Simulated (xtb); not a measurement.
xtb input (GFN1-xTB):

```bash
xtb mol.xyz --gfn 1 --sp --chrg 0 --uhf 2
```
mol.xyz:
```
3

Hg     0.79381529    -0.41421953    -0.64158118
Br    -1.06307004     1.64674589    -0.21714063
Br    -0.75136491    -0.69995839     1.68361190
```

End of the output:

```
         :::::::::::::::::::::::::::::::::::::::::::::::::::::
         ::                     SUMMARY                     ::
         :::::::::::::::::::::::::::::::::::::::::::::::::::::
         :: total energy              -8.602809450570 Eh    ::
         :: gradient norm              0.004321579775 Eh/a0 ::
         :: HOMO-LUMO gap              5.725906810245 eV    ::
         ::.................................................::
         :: SCC energy                -8.602265751509 Eh    ::
         :: -> electrostatic           0.007028302334 Eh    ::
         :: repulsion energy           0.000704755740 Eh    ::
         :: dispersion energy         -0.001248454801 Eh    ::
         :: halogen bond corr.         0.000000000000 Eh    ::
         :: add. restraining           0.000000000000 Eh    ::
         :: total charge               0.000000000063 e     ::
         :::::::::::::::::::::::::::::::::::::::::::::::::::::

           -------------------------------------------------
          |                Property Printout                |
           -------------------------------------------------

    * Orbital Energies and Occupations

         #    Occupation            Energy/Eh            Energy/eV
      -------------------------------------------------------------
         1        2.0000           -0.7236629             -19.6919
         2        2.0000           -0.7193399             -19.5742
         3        2.0000           -0.5451181             -14.8334
         4        2.0000           -0.4776731             -12.9981
         5        2.0000           -0.4621702             -12.5763
         6        2.0000           -0.4564312             -12.4201
         7        2.0000           -0.4489152             -12.2156
         8        1.0000           -0.4193217             -11.4103
         9        1.0000           -0.3913500             -10.6492 (HOMO)
        10                         -0.1809268              -4.9233 (LUMO)
        11                         -0.1327229              -3.6116
        12                         -0.1288461              -3.5061
        13                         -0.1228865              -3.3439
        14                         -0.1162528              -3.1634
Note: The following floating-point exceptions are signalling: IEEE_DENORMAL
normal termination of xtb
        15                         -0.1040562              -2.8315
        16                         -0.1016686              -2.7665
        17                         -0.0782146              -2.1283
        18                         -0.0757291              -2.0607
        19                         -0.0641922              -1.7468
        20                         -0.0635111              -1.7282
       ...                                ...                  ...
        22                          0.2102129               5.7202
      -------------------------------------------------------------
                  HL-Gap            0.2104232 Eh            5.7259 eV
             Fermi-level           -0.3601283 Eh           -9.7996 eV

  Mulliken/CM5 charges         n(s)   n(p)   n(d)
     1Hg    0.09289  0.12150   1.524  0.383  0.000
     2Br   -0.04644 -0.06075   1.975  5.042  0.029
     3Br   -0.04644 -0.06075   1.975  5.042  0.029

Wiberg/Mayer (AO) data.
largest (>0.10) Wiberg bond orders for each atom

 ---------------------------------------------------------------------------
     #   Z sym  total        # sym  WBO       # sym  WBO       # sym  WBO
 ---------------------------------------------------------------------------
     1  80 Hg   1.139 --     2 Br   0.570     3 Br   0.570
     2  35 Br   1.191 --     3 Br   0.622     1 Hg   0.570
     3  35 Br   1.191 --     2 Br   0.622     1 Hg   0.570
 ---------------------------------------------------------------------------

Topologies differ in total number of bonds
Writing topology from bond orders to xtbtopo.mol

 dipole moment from electron density (au)
     X       Y       Z
   0.3559  -0.1857  -0.2877  total (Debye):    1.255

           -------------------------------------------------
          | TOTAL ENERGY               -8.602809450570 Eh   |
          | GRADIENT NORM               0.004321579775 Eh/α |
          | HOMO-LUMO GAP               5.725906810245 eV   |
           -------------------------------------------------

------------------------------------------------------------------------
------------------------------------------------------------------------
 total:
 SCF:
```
